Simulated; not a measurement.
The numbers below are computed, except where a source is named.
S+, 15 electrons, occupied as [Ne] 3s2 3p2 4f1 (not the ground configuration).

Code: a radial shooting solver on a logarithmic mesh with Libxc functionals. Model: Dirac Kohn-Sham, PBE, spin-unpolarised, spherical densities, finite nucleus; open shells are shared between the two j in proportion to 2j + 1; Fermi nuclear charge, rms radius 3.2611 fm.

Energy parts (eV):
part                      energy
total                 -10828.063
kinetic                10877.305
electron-nucleus      -25533.756
Hartree                 4504.010
exchange-correlation    -675.621

Orbitals (lengths in bohr, moments of r in powers of bohr; r(90%) holds 90 % of the orbital's charge):
orbital,occ.,eigenvalue (eV),r(90%),<r>
1s1/2,2,-2428.676,0.173,0.09687
2s1/2,2,-233.9127,0.750,0.4784
2p1/2,2,-179.6289,0.733,0.4402
2p3/2,4,-178.3622,0.737,0.4424
3s1/2,2,-35.8847,2.35,1.578
3p1/2,0.666667,-24.5541,2.69,1.766
3p3/2,1.33333,-24.4388,2.70,1.771
4f5/2,0.428571,-2.4878,12.4,8.670
4f7/2,0.571429,-2.4878,12.4,8.670

The highest occupied level is 4f7/2 at -2.488 eV. The density falls to 0.001 e/bohr^3 at r = 3.46 bohr.

Cost: the run behind this needed 0.09 s (wall time) on one thread (processor not recorded).
